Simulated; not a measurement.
## Ligand exchange: SiH2(CH3)Br + C3H8O → SiH2(CH3)(OH) + C3H7Br

Species: SiH2(CH3)Br, singlet; C3H8O (1-propanol) `CCCO`, singlet; SiH2(CH3)(OH), singlet; C3H7Br (1-bromopropane) `CCCBr`, singlet. The partners trade Br for OH: Si–Br and C–OH bonds give way to Si–OH and C–Br.

Shapes, held fixed at every level: PBE0-D4/def2-TZVP. Flexible molecules stand in one conformer, not always the lowest. Programs: an electronic-structure code. Electronic energies: no zero-point or thermal term.

Q: Estimate ΔE of this reaction.

A: The highest level, CCSD(T)/def2-TZVPP, gives ΔE = -31.9 kJ/mol; the levels span -31.9 to -20.6. The column of differences is taken from that level and isn't an error. No measured value is set beside it here. Relativity is left out for Br. Outer-core shells of Br are correlated, in sets that cover them unevenly. Core time is wall time times threads, on shared x86 and Arm servers, and rough.

```json
{"level": "HF/def2-TZVPP", "kind": "Hartree–Fock", "ΔE (kJ/mol)": "-22.7", "less CCSD(T)/def2-TZVPP": "+9.2", "core time (sum over the molecules)": "–"}
{"level": "r2SCAN-D4/def2-TZVPP", "kind": "meta-GGA", "ΔE (kJ/mol)": "-26.2", "less CCSD(T)/def2-TZVPP": "+5.7", "core time (sum over the molecules)": "45 s"}
{"level": "B3LYP-D4/def2-TZVPP", "kind": "global hybrid", "ΔE (kJ/mol)": "-29.3", "less CCSD(T)/def2-TZVPP": "+2.6", "core time (sum over the molecules)": "40 s"}
{"level": "PBE0-D4/def2-TZVPP", "kind": "global hybrid", "ΔE (kJ/mol)": "-20.6", "less CCSD(T)/def2-TZVPP": "+11.3", "core time (sum over the molecules)": "24 s"}
{"level": "wB97X-V/def2-TZVPP", "kind": "range-separated hybrid", "ΔE (kJ/mol)": "-24.2", "less CCSD(T)/def2-TZVPP": "+7.7", "core time (sum over the molecules)": "66 s"}
{"level": "B2PLYP/def2-TZVPP", "kind": "double hybrid", "ΔE (kJ/mol)": "-31.0", "less CCSD(T)/def2-TZVPP": "+0.9", "core time (sum over the molecules)": "47 s"}
{"level": "CCSD/def2-TZVPP", "kind": "coupled cluster or CI", "ΔE (kJ/mol)": "-30.6", "less CCSD(T)/def2-TZVPP": "+1.3", "core time (sum over the molecules)": "–"}
{"level": "CCSD(T)/def2-TZVPP", "kind": "coupled cluster or CI", "ΔE (kJ/mol)": "-31.9", "less CCSD(T)/def2-TZVPP": "0.0", "core time (sum over the molecules)": "16 min"}
```

Time and hardware: 28 timed runs behind this (inputs of 8 to 12 atoms) needed 1.2 s to 3.4 min of wall time each (median 5.5 s), on 1 to 4 threads of Arm Neoverse V2 (where recorded). For example: PBE0-D4/def2-TZVPP single point (4 runs), 1.2 to 3.2 s each on 2 to 4 threads; r2SCAN-D4/def2-TZVPP single point (4 runs), 1.9 to 7.5 s each on 2 to 4 threads; wB97X-V/def2-TZVPP single point (4 runs), 3.2 to 8 s each on 2 to 4 threads; PBE0-D4/def2-TZVP vibrational analysis (3 runs), 42 s to 2.4 min each on 2 threads. This isn't a like-for-like benchmark. Some hosts were shared, and the program was a development build.
